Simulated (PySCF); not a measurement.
How PBE and B3LYP compare on the HOMO–LUMO gap of the Kohn–Sham levels of molecules with a metal or metalloid centre.

Values in eV, from PySCF. Where two bases are given, the first is that of PBE. B3LYP is a level with its own limits.

| system | basis | PBE | B3LYP | PBE − B3LYP |
|---|---|---|---|---|
| Al(H)(OMe)(SiH3) singlet | def2-TZVP | 4.11 | 5.68 | -1.57 |
| CB(C)/C=C/[SiH](Cl)Cl singlet | def2-SVP | 4.24 | 5.95 | -1.71 |
| Sn(F)(I)3 singlet | def2-TZVP | 2.37 | 3.71 | -1.34 |
| Mg(SH)(OSiH3) singlet | def2-TZVP | 3.83 | 5.20 | -1.37 |
| Sn(H)2(Me)(OMe) singlet | def2-TZVP | 4.74 | 6.63 | -1.89 |
| In(Vi)2(NH2) singlet | def2-TZVP | 3.40 | 5.03 | -1.63 |
| Si(H)(Cl)(Et)(Vi) singlet | def2-TZVP | 5.25 | 7.01 | -1.76 |
| In(All)(H)2 singlet | def2-TZVP | 3.14 | 4.37 | -1.23 |
| F[SiH2][NH][Ge]([Cl])([Cl])[Cl] singlet | def2-TZVP | 4.49 | 6.34 | -1.85 |
| Si(H)(Br)2(OH) singlet | def2-TZVP | 5.77 | 7.46 | -1.68 |
| Te(iPr)(OSiH3) singlet | def2-TZVP | 2.23 | 3.78 | -1.54 |
| Ge(Vi)(OH)(NH2)2 singlet | def2-TZVP | 4.27 | 6.19 | -1.92 |
| Zn(GeH3)(OSiH3) singlet | def2-TZVP | 4.98 | 6.72 | -1.74 |
| C[SiH2]CC[SiH2]C singlet | def2-SVP | 7.05 | 8.76 | -1.71 |
| Mg(NH2)(OSiH3) singlet | def2-TZVP | 3.24 | 4.79 | -1.55 |
| B(H)(NH2)(NMe2) singlet | def2-TZVP | 5.17 | 6.70 | -1.53 |
| B(CF3)(Me)2 singlet | def2-TZVP | 5.21 | 7.39 | -2.18 |
| Al(I)(Me)2 singlet | def2-TZVP | 4.41 | 5.85 | -1.44 |
| Al(F)(OSiH3)2 singlet | def2-TZVP | 5.36 | 7.20 | -1.85 |
| Ge(OH)(SiH3)3 singlet | def2-TZVP | 4.31 | 5.96 | -1.65 |
| Al(Me)(Et)(Vi) singlet | def2-SVP | 4.01 | 5.71 | -1.70 |
| [SiH3]CC[SiH2]Cl singlet | def2-TZVP | 6.20 | 7.91 | -1.71 |
| B(Vi)(OH)2 singlet | def2-TZVP | 5.00 | 6.66 | -1.66 |
| Al(Cl)3(OH2) singlet | def2-TZVP | 5.55 | 7.17 | -1.62 |

Question: What do these rows say about the size and sign of the difference from B3LYP?

Answer: The mean difference from B3LYP is -1.66 eV (median -1.67) and the mean absolute one 1.66 eV (median 1.67); PBE lies above in 0 and below in 24 of 24 cases. It is closest for In(All)(H)2 singlet (-1.23), Sn(F)(I)3 singlet (-1.34), Mg(SH)(OSiH3) singlet (-1.37) and furthest off for B(CF3)(Me)2 singlet (-2.18), Ge(Vi)(OH)(NH2)2 singlet (-1.92), Sn(H)2(Me)(OMe) singlet (-1.89).
